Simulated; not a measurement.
Values are calculated unless marked as measured or tabulated.
Neutral dubnium inside a hard spherical wall (all orbitals vanish at R), configuration held at [Rn] 5f14 6d3 7s2 and not refilled when levels cross. Level of theory: scalar-relativistic Kohn-Sham, PBE, spin-polarised, spherical densities, point nucleus; open shells are filled with parallel spins first (spin-orbit coupling, left out, can overturn this in heavy ions) (a radial shooting solver on a logarithmic mesh with Libxc functionals). Eigenvalues in eV for spin up, with the zero of energy where the potential of the charges vanishes at infinity; a dash marks a level that is unbound or too diffuse for the functional's potential to be trusted. A positive occupied level is held by the wall or, in an anion where self-interaction has pushed it up, behind a barrier. The pressure on the wall is -dE/dV.

R (bohr)  E (hartree)  kinetic (hartree)    e(6p)    e(5f)   e(7s)   e(6d)  e(7p, empty)  e(7d, empty)  pressure (GPa)
free      -39519.6639          50229.151  -37.120  -23.299  -6.913  -3.432        -1.403             -               0
20        -39519.6639          50229.151  -37.120  -23.299  -6.913  -3.432        -1.403             -        < 0.0001
15        -39519.6639          50229.151  -37.119  -23.298  -6.912  -3.432        -1.397         1.186        < 0.0001
7         -39519.6458          50229.290  -36.393  -22.545  -6.355  -2.800         0.068         7.557            1.01
6         -39519.6049          50229.543  -35.452  -21.556  -5.526  -1.953         1.754        11.804            4.55
4         -39518.9578          50232.555  -29.308  -14.795   2.899   4.724        16.645        38.971             139
3.5       -39518.2410          50235.646  -25.555  -10.495  10.406   9.663        28.841        57.552             399
2.5       -39511.9308          50262.206   -5.289   11.556  61.518  38.769        101.67        153.74            5720
2         -39496.7481          50321.841   30.507   44.096  155.13  89.337        220.22        295.46           32000
1.5       -39432.4389          50552.518   156.43   131.64  448.32  254.73        565.18        680.16          273000

Run times: 10 timed runs behind this took 0.47 to 0.61 s of wall time each (median 0.53 s), on one thread (processor not recorded).
